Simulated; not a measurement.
Reactions of `[CH3][Zn][BH]F`.

Isolated molecules relaxed with PBE0-D4/def2-TZVP; ΔE leaves out vibrations. CCSD(T)/CBS is the MP2 limit (def2-TZVPP, def2-QZVPP) plus CCSD(T) − MP2 in def2-TZVPP, frozen cores. This one scheme is used for every species. DFT in def2-TZVPP. B3LYP here is the variant with VWN-RPA as its local correlation; programs differ in this. For Se outer-core shells are correlated without core-valence functions, which leaves a few kJ/mol of doubt a bond. Scalar relativity is left out up to krypton. One conformer a species, not always the lowest.

| reaction | r2SCAN-D4 (kJ/mol) | PBE0-D4 (kJ/mol) | B3LYP-D4 (kJ/mol) | CCSD(T)/CBS(def2) (kJ/mol) |
| --- | --- | --- | --- | --- |
| `[CH3][Zn][BH]F` + PH₃ → `[CH3][Zn][PH2]` + `BF` | -85 | -85 | -83 | -88 |
| `[CH3][Zn][BH]F` + H₂S → `FBS` + `[CH3][ZnH]` | -121 | -116 | -114 | -110 |
| `[CH3][Zn][BH]F` + CH₃SH → `C[S][Zn][CH3]` + `BF` | -118 | -115 | -117 | -122 |
| `[CH3][Zn][BH]F` + `C#CO` → `C#C[O][Zn][CH3]` + `BF` | -119 | -110 | -119 | -121 |
| `[CH3][Zn][BH]F` + ethane → `C[CH2][Zn][CH3]` + `BF` | 4 | 7 | 4 | 0 |
| `[CH3][Zn][BH]F` + `C=C(N)[SiH3]` → `C=C([SiH3])NBF` + `[CH3][ZnH]` | -172 | -168 | -171 | -168 |
| `[CH3][Zn][BH]F` + H₂O → `OBF` + `[CH3][ZnH]` | -191 | -183 | -188 | -179 |
| `[CH3][Zn][BH]F` + `C#C[SeH]` → `C#C[Se]BF` + `[CH3][ZnH]` | -110 | -105 | -104 | -103 |
| `[CH3][Zn][BH]F` + dimethylamine → `[CH3][Zn][N](C)C` + `BF` | -40 | -33 | -40 | -44 |
| `[CH3][Zn][BH]F` + `C[CH2][AlH2]` → `FBC[CH2][AlH2]` + `[CH3][ZnH]` | -46 | -40 | -37 | -37 |

Largest T1 diagnostic: 0.016, for `C#C[O][Zn][CH3]`.

Wall-clock times of runs on species here (3 to 14 atoms): PBE0-D4/def2-TZVPP single point (23 runs), 0.2 to 11 s each on 2 to 4 threads; PBE0-D4/def2-TZVP vibrational analysis (21 runs), 0.8 s to 2.8 min each on 2 to 4 threads, plus one NVIDIA H100 GPU for 3 of the runs. They ran on various AMD EPYC, Arm Neoverse and Intel Xeon processors (where recorded). Some hosts and some GPUs were shared, so the times are rough. The program was a development build.
